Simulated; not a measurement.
Gas-phase electronic energies from the program, PBE0-D4/def2-TZVP geometries. CCSD(T)/CBS adds triple-zeta CCSD(T) − MP2 to the extrapolated MP2 energy (def2 sets, frozen cores). This one scheme is used for every species. Functionals use def2-TZVPP. B3LYP here is the variant with VWN-RPA as its local correlation; programs differ in this. One conformer a species, not always the lowest.

`O=C[SiH](O)S` + CH₃OH → `CO[SiH](O)S` + `C=O`  (ligand exchange at the Si–C bond)

| level | ΔE (kcal/mol) | difference from CCSD(T)/CBS |
| --- | --- | --- |
| PBE-D4 | -24.8 | 4.3 |
| r2SCAN-D4 | -28.1 | 1.0 |
| PBE0-D4 | -26.8 | 2.3 |
| B3LYP-D4 | -28.7 | 0.4 |
| ωB97X-V | -28.8 | 0.3 |
| ωB97M-V | -28.9 | 0.2 |
| B2PLYP | -29.4 | -0.3 |
| PBE | -24.5 | 4.6 |
| r2SCAN | -28.0 | 1.1 |
| PBE0 | -26.5 | 2.6 |
| B3LYP | -28.2 | 0.9 |
| HF/def2-TZVPP | -33.2 | -4.1 |
| MP2/def2-TZVPP | -30.4 | -1.3 |
| SCS-MP2/def2-TZVPP | -30.6 | -1.5 |
| CCSD/def2-TZVPP | -30.1 | -1.0 |
| CCSD(T)/def2-TZVPP | -29.4 | -0.3 |
| HF/def2-QZVPP | -33.5 | -4.4 |
| MP2/def2-QZVPP | -30.2 | -1.1 |
| SCS-MP2/def2-QZVPP | -30.5 | -1.4 |
| HF/CBS(def2) | -33.5 | -4.4 |
| MP2/CBS(def2) | -30.0 | -0.9 |
| CCSD/CBS(def2) | -29.8 | -0.7 |
| CCSD(T)/CBS | -29.1 | 0 |

Largest T1 diagnostic among the species: 0.015.

In def2-TZVPP, CCSD(T) changes the Hartree–Fock value by +3.8 kcal/mol (the triples alone add +0.7 kcal/mol) and MP2 changes it by +2.9 kcal/mol. From PBE to PBE0 (25 % exact exchange), in def2-TZVPP and without D4, ΔE moves by −2.1 kcal/mol.

CCSD(T)/CBS has its own doubt, a few kJ/mol and more with outer-core shells, so smaller differences from it don't rank the levels.

Wall-clock times of runs on species here (4 to 11 atoms): PBE-D4/def2-TZVPP single point (4 runs), 0.4 to 2.8 s each on 2 to 4 threads; B97M-V/def2-TZVPP single point (2 runs), 1.1 to 4.3 s each on 2 threads; PBE0-D4/def2-TZVP relaxation (4 runs), 4.1 s to 2.1 min each on 2 to 4 threads; CCSD(T)/def2-QZVPP single point (2 runs), 7 to 87 s each on 2 threads. They ran on Arm Neoverse V1 or Intel Xeon Platinum 8488C (where recorded). Some hosts were shared with other jobs. The program was a development build.
